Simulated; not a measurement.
Abridged output of a molecular run:

```
Functional definition: HF
1697 factors; integrals over basis functions are off by at most 1.1e-3 eV
mean field evaluation 1: about -7248.3619 eV, gradient 3.3e1 eV
mean field evaluation 2: about -7248.6151 eV, gradient 3.3e1 eV
mean field evaluation 4: about -7252.0281 eV, gradient 4.5e0 eV
mean field evaluation 8: about -7252.0891 eV, gradient 2.4e-1 eV
mean field -7252.08945681 eV, -266.5093718949 hartree, gradient 1.8e-6 eV, S^2 0.000000; 0 other end points of the search recorded, 0 dependent functions left out
6 core orbitals not correlated: weight in the atoms' cores, before any rotation towards them, 1.000 or more for the frozen orbitals, at most 0.000 for the correlated occupied ones
reference -7252.08945681 eV, -266.5093718949 hartree; 16, 16 occupied and 262, 262 virtual orbitals, 1697 factors
second order -25.38228882 eV of doubles, -0.00000000 eV of singles
cycle   1  -26.03321174 eV  change   -6.5e-1 eV  update   1.1e-1
cycle   2  -26.68123280 eV  change   -6.5e-1 eV  update   3.3e-2
cycle   3  -26.82377286 eV  change   -1.4e-1 eV  update   1.7e-2
cycle   4  -26.81308444 eV  change    1.1e-2 eV  update   4.5e-3
cycle   5  -26.81166867 eV  change    1.4e-3 eV  update   2.1e-3
cycle   6  -26.81246526 eV  change   -8.0e-4 eV  update   7.1e-4
cycle   7  -26.81214414 eV  change    3.2e-4 eV  update   3.2e-4
cycle   8  -26.81198882 eV  change    1.6e-4 eV  update   1.2e-4
cycle   9  -26.81202979 eV  change   -4.1e-5 eV  update   5.2e-5
cycle  10  -26.81203073 eV  change   -9.4e-7 eV  update   1.8e-5
perturbative correction -1.05520324 eV, -0.0387780038 hartree
Total energy: -7279.95669078 eV, -267.5334738543 hartree
```

Its atoms:

Cartesian coordinates in Å:
```
B 0.789 1.632 -1.254
B 0.774 0.687 0.093
C -0.500 0.409 0.962
F -1.521 1.347 0.848
C -0.858 -0.821 0.183
C -0.207 -1.981 0.235
H 0.451 1.255 -2.340
H 1.183 2.763 -1.187
H 1.766 0.118 0.457
H -0.348 0.211 2.025
H -1.654 -0.667 -0.541
H -0.482 -2.804 -0.413
H 0.607 -2.148 0.931
```

Which basis set was used?
A. def2-TZVPPD
B. def2-TZVPP
C. def2-SVP
D. cc-pV(Q+d)Z

B. It gives 284 functions.

Write the keys of the input that set method, charge and spin (a neutral closed shell needs none for the last two).


```yaml
correlation: {method: ccsd_t}
```

Wall time of a run on this molecule (13 atoms): CCSD(T)/def2-TZVPP single point, 87 s. It ran on 4 threads of AMD EPYC 9R45. The host was shared, and the program was a development build.
